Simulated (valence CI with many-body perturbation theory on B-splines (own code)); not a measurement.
**E1 line list for Rg CVII**

Calculated by configuration interaction combined with many-body perturbation theory (CI+MBPT): three valence electrons over a frozen Dirac-Fock core [He], a basis of 11 s, 11 p, 9 d, 7 f, 5 g, 2 h, 1 i functions for each j, with the one-electron correlation potential Σ1 (screened to all orders), the two-electron term Σ2, the three-electron term Σ3, Breit, model QED; selected single and double excitations, second order for the rest (own B-spline code, finite nucleus).

The last digits are not significant, and no measured levels were compared; by estimate large intervals hold to a few tenths of a per cent, small ones and those within an open d or f shell to about a per cent. The start configuration was taken from a lighter ion of the sequence.

Lines 201 to 250 of 289 in falling wavelength, among levels below 43371 eV, chosen from the strongest by gf and those to the six lowest levels. Wavelengths and rates use the calculated energies. Electric multipoles are in the length gauge, E1 and E2 with the static RPA response of the core. Weak lines are less certain than strong ones. Lines between different terms over intervals too small for the method are left out, as are lines whose strength nearly cancels. The highest levels of a list are the least certain.

Levels are named by their leading jj configuration (3d3/2^4 stands for four electrons in 3d with j = 3/2), which in mixed levels can hold well under half, so a name can repeat and another be missing. Letters in brackets count levels of one name in rising energy.

```
λ vac (nm)                          Upper                       Lower   A (s⁻¹)  S (a.u.) with core polarisation  S without
   0.05285     (2s 2p1/2 3d5/2) J=5/2 [b]  (2s 2p1/2 2p3/2) J=3/2 [a]  5.75e+14                         2.51e-04   2.51e-04
   0.05283         (2s 2p1/2 3d5/2) J=3/2  (2s 2p1/2 2p3/2) J=3/2 [a]  5.43e+14                         1.58e-04   1.58e-04
   0.04247        (2s 2p1/2 4s) J=1/2 [a]  (2s 2p1/2 2p3/2) J=3/2 [b]  1.01e+14                         7.67e-06   7.66e-06
   0.04242            (2s 2p1/2 4s) J=3/2  (2s 2p1/2 2p3/2) J=3/2 [b]  1.10e+14                         1.66e-05   1.66e-05
   0.04239        (2s 2p1/2 4s) J=1/2 [b]  (2s 2p1/2 2p3/2) J=3/2 [b]  3.81e+14                         2.87e-05   2.87e-05
   0.04220        (2s 2p1/2 4s) J=1/2 [a]  (2s 2p1/2 2p3/2) J=3/2 [a]  6.38e+14                         4.74e-05   4.73e-05
   0.04220            (2s 2p1/2 4s) J=3/2      (2s 2p1/2 2p3/2) J=5/2  5.76e+14                         8.55e-05   8.54e-05
   0.04216                (2s^2 4s) J=1/2          (2s^2 2p3/2) J=3/2  7.64e+14                         5.65e-05   5.64e-05
   0.04215            (2s 2p1/2 4s) J=3/2  (2s 2p1/2 2p3/2) J=3/2 [a]  5.16e+13                         7.63e-06   7.62e-06
   0.04134        (2s 2p1/2 3s) J=1/2 [a]          (2s 2p1/2^2) J=1/2  1.86e+14                         1.30e-05   1.30e-05
   0.04130            (2s 2p1/2 3s) J=3/2          (2s 2p1/2^2) J=1/2  3.70e+14                         5.15e-05   5.14e-05
   0.04120        (2s 2p3/2 3s) J=3/2 [a]  (2s 2p1/2 2p3/2) J=3/2 [b]  2.45e+13                         3.38e-06   3.38e-06
   0.04119        (2s 2p1/2 3s) J=1/2 [b]          (2s 2p1/2^2) J=1/2  1.37e+14                         9.46e-06   9.44e-06
   0.04107            (2s 2p3/2 3s) J=5/2      (2s 2p1/2 2p3/2) J=5/2  2.88e+14                         5.91e-05   5.90e-05
   0.04106                (2s^2 3s) J=1/2          (2s^2 2p1/2) J=1/2  3.93e+14                         2.69e-05   2.68e-05
   0.04102            (2s 2p3/2 3s) J=1/2  (2s 2p1/2 2p3/2) J=3/2 [b]  4.93e+14                         3.36e-05   3.35e-05
   0.04102            (2s 2p3/2 3s) J=5/2  (2s 2p1/2 2p3/2) J=3/2 [a]  2.68e+14                         5.48e-05   5.47e-05
   0.04099        (2s 2p3/2 3s) J=3/2 [b]  (2s 2p1/2 2p3/2) J=3/2 [b]  1.93e+14                         2.63e-05   2.62e-05
   0.04099        (2s 2p3/2 3s) J=3/2 [a]      (2s 2p1/2 2p3/2) J=5/2  3.07e+14                         4.18e-05   4.17e-05
   0.04095        (2s 2p3/2 3s) J=3/2 [a]  (2s 2p1/2 2p3/2) J=3/2 [a]  6.98e+13                         9.45e-06   9.43e-06
   0.04051     (2s 2p1/2 4d3/2) J=3/2 [a]  (2s 2p1/2 2p3/2) J=3/2 [b]  1.40e+14                         1.84e-05   1.84e-05
   0.04049     (2s 2p1/2 3p1/2) J=1/2 [a]          (2s^2 2p1/2) J=1/2  1.39e+15                         9.08e-05   9.07e-05
   0.04048      (2p1/2 2p3/2 3p1/2) J=1/2  (2s 2p1/2 2p3/2) J=3/2 [b]  5.87e+14                         3.84e-05   3.84e-05
   0.04048      (2p1/2 2p3/2 3p1/2) J=5/2  (2s 2p1/2 2p3/2) J=3/2 [b]  1.71e+15                         3.35e-04   3.35e-04
   0.04046         (2s 2p1/2 4d3/2) J=5/2  (2s 2p1/2 2p3/2) J=3/2 [b]  9.25e+14                         1.81e-04   1.81e-04
   0.04046         (2s 2p1/2 3p1/2) J=3/2          (2s^2 2p1/2) J=1/2  3.73e+15                         4.88e-04   4.88e-04
   0.04046     (2s 2p1/2 4d3/2) J=3/2 [b]  (2s 2p1/2 2p3/2) J=3/2 [b]  1.71e+14                         2.23e-05   2.23e-05
   0.04045         (2s 2p1/2 4d3/2) J=1/2  (2s 2p1/2 2p3/2) J=3/2 [b]  5.98e+13                         3.90e-06   3.91e-06
   0.04040          (2p1/2^2 3p1/2) J=1/2          (2s 2p1/2^2) J=1/2  5.62e+15                         3.66e-04   3.66e-04
   0.04037         (2s 2p3/2 3p1/2) J=5/2          (2s^2 2p3/2) J=3/2  3.56e+15                         6.93e-04   6.92e-04
   0.04036     (2s 2p3/2 3p1/2) J=3/2 [a]          (2s^2 2p3/2) J=3/2  1.46e+15                         1.89e-04   1.89e-04
   0.04032     (2s 2p1/2 4d3/2) J=3/2 [a]      (2s 2p1/2 2p3/2) J=5/2  7.73e+13                         1.00e-05   1.00e-05
   0.04031  (2p1/2 2p3/2 3p1/2) J=3/2 [b]  (2s 2p1/2 2p3/2) J=3/2 [b]  1.31e+15                         1.69e-04   1.69e-04
   0.04029     (2s 2p1/2 3p1/2) J=1/2 [b]          (2s^2 2p1/2) J=1/2  2.32e+15                         1.50e-04   1.50e-04
   0.04029      (2p1/2 2p3/2 3p1/2) J=5/2      (2s 2p1/2 2p3/2) J=5/2  2.84e+15                         5.51e-04   5.50e-04
   0.04028  (2p1/2 2p3/2 3p1/2) J=3/2 [a]      (2s 2p1/2 2p3/2) J=5/2  1.27e+15                         1.63e-04   1.63e-04
   0.04027     (2s 2p1/2 4d3/2) J=3/2 [a]  (2s 2p1/2 2p3/2) J=3/2 [a]  7.34e+14                         9.46e-05   9.46e-05
   0.04026         (2s 2p1/2 4d3/2) J=5/2      (2s 2p1/2 2p3/2) J=5/2  7.20e+13                         1.39e-05   1.39e-05
   0.04026     (2s 2p1/2 4d3/2) J=3/2 [b]      (2s 2p1/2 2p3/2) J=5/2  2.69e+14                         3.47e-05   3.47e-05
   0.04024      (2p1/2 2p3/2 3p1/2) J=1/2  (2s 2p1/2 2p3/2) J=3/2 [a]  4.46e+15                         2.87e-04   2.87e-04
   0.04024      (2p1/2 2p3/2 3p1/2) J=5/2  (2s 2p1/2 2p3/2) J=3/2 [a]  3.49e+14                         6.73e-05   6.73e-05
   0.04024  (2p1/2 2p3/2 3p1/2) J=3/2 [a]  (2s 2p1/2 2p3/2) J=3/2 [a]  2.09e+15                         2.69e-04   2.69e-04
   0.04022             (2s^2 4d3/2) J=3/2          (2s^2 2p3/2) J=3/2  7.57e+14                         9.73e-05   9.73e-05
   0.04022         (2s 2p1/2 4d3/2) J=5/2  (2s 2p1/2 2p3/2) J=3/2 [a]  2.75e+13                         5.29e-06   5.29e-06
   0.04021     (2s 2p1/2 4d3/2) J=3/2 [b]  (2s 2p1/2 2p3/2) J=3/2 [a]  4.61e+13                         5.92e-06   5.93e-06
   0.04015         (2s 2p3/2 3p1/2) J=1/2          (2s^2 2p3/2) J=3/2  3.52e+15                         2.25e-04   2.25e-04
   0.04015     (2s 2p3/2 3p1/2) J=3/2 [b]          (2s^2 2p3/2) J=3/2  1.78e+15                         2.28e-04   2.27e-04
   0.04014     (2s 2p1/2 4d5/2) J=5/2 [a]  (2s 2p1/2 2p3/2) J=3/2 [b]  5.57e+14                         1.07e-04   1.07e-04
   0.04011  (2p1/2 2p3/2 3p1/2) J=3/2 [b]      (2s 2p1/2 2p3/2) J=5/2  2.87e+15                         3.66e-04   3.66e-04
   0.04009         (2s 2p1/2 4d5/2) J=3/2      (2s 2p1/2 2p3/2) J=1/2  2.09e+15                         2.66e-04   2.66e-04
```

The run behind this took 1.9 min (wall time) on one thread of Arm Neoverse V1. The host was shared with other jobs.
